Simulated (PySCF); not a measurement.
Isomers of C4H15PSi3.

All values: PBE0/pcSseg-1 (PySCF) at GFN2-xTB geometries, gas phase, one conformer each.

Problem. Rank by LUMO energy, highest first.
A. `[CH2:1]=[CH:2][CH2:3][Si@@H:4]([PH2:5])[CH:6]([SiH3:7])[SiH3:8]` with C1–C2–C3–Si4 -110°, C2–C3–Si4–P5 -51°, C3–Si4–P5–H -55° and -148°, C3–Si4–C6–Si7 56°
B. `[CH3:1][C@@H:2]1[SiH2:3][CH2:4][SiH2:5][CH2:6][Si@@H:7]1[PH2:8]` with C6–Si7–P8–H 80° and 173°, C1–C2–Si3–C4 -70°, C2–Si3–C4–Si5 -57°, Si3–C4–Si5–C6 55°, C4–Si5–C6–Si7 -52°
C. `[SiH3:1][CH2:2][Si@H:3]([PH2:4])[SiH2:5][CH:6]1[CH2:7][CH2:8]1` with Si1–C2–Si3–P4 -173°, C2–Si3–P4–H -170° and -77°, C2–Si3–Si5–C6 159°, Si3–Si5–C6–C7 -150°
D. `[PH2:1][SiH2:2][SiH2:3][SiH2:4][CH:5]1[CH2:6][CH2:7][CH2:8]1` with H–P1–Si2–Si3 -42° and 51°, P1–Si2–Si3–Si4 71°, Si2–Si3–Si4–C5 148°, Si3–Si4–C5–C6 70°, Si4–C5–C6–C7 132°, C5–C6–C7–C8 -11°, C6–C7–C8–C5 11°, Si4–C5–C8–C7 -131°

Solution. B (0.28 eV), A (0.04 eV), C (-0.39 eV), D (-0.53 eV).

Problem. Rank by the lowest Hirshfeld charge on any atom, lowest value first.
A. `[CH2:1]=[CH:2][CH2:3][Si@@H:4]([PH2:5])[CH:6]([SiH3:7])[SiH3:8]` with C1–C2–C3–Si4 -110°, C2–C3–Si4–P5 -51°, C3–Si4–P5–H -55° and -148°, C3–Si4–C6–Si7 56°
B. `[PH2:1][SiH2:2][SiH2:3][SiH2:4][CH:5]1[CH2:6][CH2:7][CH2:8]1` with H–P1–Si2–Si3 -42° and 51°, P1–Si2–Si3–Si4 71°, Si2–Si3–Si4–C5 148°, Si3–Si4–C5–C6 70°, Si4–C5–C6–C7 132°, C5–C6–C7–C8 -11°, C6–C7–C8–C5 11°, Si4–C5–C8–C7 -131°
C. `[CH2:1]=[CH:2][CH2:3][SiH2:4][Si@@H:5]([PH2:6])[CH2:7][SiH3:8]` with C1–C2–C3–Si4 104°, C2–C3–Si4–Si5 -58°, C3–Si4–Si5–P6 46°, Si4–Si5–P6–H 144° and 52°, Si4–Si5–C7–Si8 68°

Solution. A (-0.278 e), C (-0.248 e), B (-0.111 e).

Problem. Rank by the highest IAO charge on any atom, highest value first.
A. `[SiH3:1][CH2:2][Si@H:3]([PH2:4])[SiH2:5][CH:6]1[CH2:7][CH2:8]1` with Si1–C2–Si3–P4 -173°, C2–Si3–P4–H -170° and -77°, C2–Si3–Si5–C6 159°, Si3–Si5–C6–C7 -150°
B. `[CH3:1][C@@H:2]1[SiH2:3][CH2:4][SiH2:5][CH2:6][Si@@H:7]1[PH2:8]` with C6–Si7–P8–H 80° and 173°, C1–C2–Si3–C4 -70°, C2–Si3–C4–Si5 -57°, Si3–C4–Si5–C6 55°, C4–Si5–C6–Si7 -52°
C. `[PH2:1][SiH2:2][SiH2:3][SiH2:4][CH:5]1[CH2:6][CH2:7][CH2:8]1` with H–P1–Si2–Si3 -42° and 51°, P1–Si2–Si3–Si4 71°, Si2–Si3–Si4–C5 148°, Si3–Si4–C5–C6 70°, Si4–C5–C6–C7 132°, C5–C6–C7–C8 -11°, C6–C7–C8–C5 11°, Si4–C5–C8–C7 -131°
D. `[CH2:1]=[CH:2][CH2:3][Si@@H:4]([PH2:5])[CH:6]([SiH3:7])[SiH3:8]` with C1–C2–C3–Si4 -110°, C2–C3–Si4–P5 -51°, C3–Si4–P5–H -55° and -148°, C3–Si4–C6–Si7 56°

Solution. B (+0.767 e), D (+0.730 e), A (+0.607 e), C (+0.454 e).

All values together:

```tsv
SMILES	μ (D)	HOMO (eV)	LUMO (eV)	lowest IAO charge (e)	highest IAO charge (e)	lowest Hirshfeld charge (e)	highest Hirshfeld charge (e)
C[C@@H]1[SiH2]C[SiH2]C[Si@H]1P	0.47	-7.27	0.27	-0.832 (C)	+0.769 (Si)	-0.252 (C)	+0.339 (Si)
C=CC[SiH2][Si@@H](P)C[SiH3]	0.94	-6.83	-0.42	-0.803 (C)	+0.606 (Si)	-0.248 (C)	+0.310 (Si)
C=CC[Si@@H](P)C([SiH3])[SiH3]	0.75	-7.18	0.04	-0.918 (C)	+0.730 (Si)	-0.278 (C)	+0.306 (Si)
P[SiH2][SiH2][SiH2]C1CCC1	2.25	-7.18	-0.53	-0.369 (C)	+0.454 (Si)	-0.111 (C)	+0.240 (Si)
C[C@@H]1[SiH2]C[SiH2]C[Si@@H]1P	0.46	-7.21	0.28	-0.832 (C)	+0.767 (Si)	-0.253 (C)	+0.338 (Si)
[SiH3]C[Si@H](P)[SiH2]C1CC1	1.16	-7.17	-0.39	-0.805 (C)	+0.607 (Si)	-0.248 (C)	+0.311 (Si)
```

Conformers: `[CH3:1][C@@H:2]1[SiH2:3][CH2:4][SiH2:5][CH2:6][Si@H:7]1[PH2:8]` with C6–Si7–P8–H -155° and -62°, C1–C2–Si3–C4 179°, C2–Si3–C4–Si5 56°, Si3–C4–Si5–C6 -53°, C4–Si5–C6–Si7 52°; `[CH2:1]=[CH:2][CH2:3][SiH2:4][Si@@H:5]([PH2:6])[CH2:7][SiH3:8]` with C1–C2–C3–Si4 104°, C2–C3–Si4–Si5 -58°, C3–Si4–Si5–P6 46°, Si4–Si5–P6–H 144° and 52°, Si4–Si5–C7–Si8 68°; `[CH2:1]=[CH:2][CH2:3][Si@@H:4]([PH2:5])[CH:6]([SiH3:7])[SiH3:8]` with C1–C2–C3–Si4 -110°, C2–C3–Si4–P5 -51°, C3–Si4–P5–H -55° and -148°, C3–Si4–C6–Si7 56°; `[PH2:1][SiH2:2][SiH2:3][SiH2:4][CH:5]1[CH2:6][CH2:7][CH2:8]1` with H–P1–Si2–Si3 -42° and 51°, P1–Si2–Si3–Si4 71°, Si2–Si3–Si4–C5 148°, Si3–Si4–C5–C6 70°, Si4–C5–C6–C7 132°, C5–C6–C7–C8 -11°, C6–C7–C8–C5 11°, Si4–C5–C8–C7 -131°; `[CH3:1][C@@H:2]1[SiH2:3][CH2:4][SiH2:5][CH2:6][Si@@H:7]1[PH2:8]` with C6–Si7–P8–H 80° and 173°, C1–C2–Si3–C4 -70°, C2–Si3–C4–Si5 -57°, Si3–C4–Si5–C6 55°, C4–Si5–C6–Si7 -52°; `[SiH3:1][CH2:2][Si@H:3]([PH2:4])[SiH2:5][CH:6]1[CH2:7][CH2:8]1` with Si1–C2–Si3–P4 -173°, C2–Si3–P4–H -170° and -77°, C2–Si3–Si5–C6 159°, Si3–Si5–C6–C7 -150°.

Run times: 6 timed runs behind this (PBE0/pcSseg-1 NMR shielding; inputs of 23 atoms) took 2.5 to 3.2 min of wall time each (median 2.9 min), on one thread of Intel Xeon at 2.5 GHz. The hosts were shared, so the times are rough.
